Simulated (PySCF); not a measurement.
Species: Zr(C5H4I)Cl3, C5H4Cl3IZr (singlet state).
Bonds: Zr1–C2, Zr1–C4, Zr1–C5, Zr1–C6, Zr1–C7, Zr1–Cl12, Zr1–Cl13, Zr1–Cl14, C2–I3, C2–C4, C2–C7, C4–C5, C5–C6, C6–C7. Hydrogens: H8 on C4; H9 on C5; H10 on C6; H11 on C7.

Theory: PBE0-D3(BJ)/def2-SVP geometry optimisation, gas phase, def2 core potentials past Kr in PySCF 2.14.0.

(1) How far are the bound atoms from Zr1?

(2) List the angles at Zr1, the widest 15.

(3) Describe the arrangement about Zr1 in numbers.

(4) What are the other bond lengths?

(5) Give some angles away from the centre.

(6) What are the rotational constants (commonest isotopes, rigid rotor)?

Answers

(1) 8 atoms: Cl13 2.350 Å, Cl14 2.351 Å, Cl12 2.353 Å, C2 2.493 Å, C5 2.495 Å, C6 2.496 Å, C7 2.501 Å, C4 2.501 Å. The nearest atom not counted as bound is H9, at 3.15 Å (others tie with it).

(2) 
```tsv
angle	degrees	distance of the outer atoms (Å)
C2–Zr1–Cl13	141.0	4.56
C5–Zr1–Cl12	138.7	4.54
C6–Zr1–Cl14	138.2	4.53
C7–Zr1–Cl14	131.0	4.42
C4–Zr1–Cl12	130.4	4.41
C4–Zr1–Cl13	118.0	4.16
C7–Zr1–Cl13	117.9	4.16
C6–Zr1–Cl12	107.4	3.91
Cl12–Zr1–Cl14	107.1	3.78
C5–Zr1–Cl14	106.5	3.88
Cl12–Zr1–Cl13	105.5	3.74
Cl13–Zr1–Cl14	104.5	3.72
C2–Zr1–Cl14	98.1	3.66
C2–Zr1–Cl12	97.5	3.64
C5–Zr1–Cl13	88.4	3.38
```

(3) Angles from 32.9° to 141.0°. Some of the bound atoms are bonded to each other. Differences among atoms that Cs makes equivalent are scatter left by the optimiser.

(4) C2–I3 2.077 Å; C2–C4, C2–C7 1.418 Å; C4–C5, C6–C7 1.415 Å; C5–C6 1.417 Å. (A selection.)

(5) Zr1–C2–I3 118.0°, Zr1–C2–C4 73.8°, I3–C2–C4 125.6°, C4–C2–C7 108.7°, Zr1–C4–C2 73.2°, Zr1–C4–C5 73.3°, C2–C4–C5 107.3°, Zr1–C5–C4 73.8°, Zr1–C5–C6 73.5°, C4–C5–C6 108.3°.

(6) A = 752.5, B = 268.0, C = 260.1 MHz: a near-prolate asymmetric top.

Point group: Cs (every atom within 0.08 Å of its image). Charge 0, singlet. Stationary, but not proved a minimum.

Cost: the PBE0-D3(BJ)/def2-SVP geometry optimisation behind this (14 atoms in its input) needed 10 min on one thread of Arm Neoverse V1, with a peak memory of 1.2 GiB. The host was shared with other jobs, which can slow a run.
